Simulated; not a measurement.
Exchange energies: the exact (Fock) value of the Kohn-Sham orbitals and density-functional approximations, in hartree. Species: Kr [Kr]; N4+ [He] 2s1. Method: non-relativistic Kohn-Sham, exchange-only LDA, spin-polarised, spherical densities, point nucleus; computed with a radial shooting solver on a logarithmic mesh with Libxc functionals. Every spin shell is full or empty, so the densities are truly spherical. Functionals are evaluated on that one density, not self-consistently.

| functional | Kr | N4+ |
|---|---|---|
| exact | -93.6237 | -4.63745 |
| LDA | -88.479 | -4.0214 |
| B88 | -93.709 | -4.6224 |
| PBEsol | -91.289 | -4.3780 |
| PW91 | -93.670 | -4.5916 |
| PW86 | -93.680 | -4.6571 |
| B86b | -93.708 | -4.6189 |
| APBE | -94.047 | -4.6493 |
| SCAN | -93.881 | -4.6313 |
| r2SCAN | -93.627 | -4.6291 |
| Tao-Mo | -93.022 | -4.6598 |
| TASK | -91.375 | -4.5628 |

Run times: of two timed runs behind this, the shorter took 0.08 s of wall time and the longer 0.19 s, on one thread (processor not recorded).
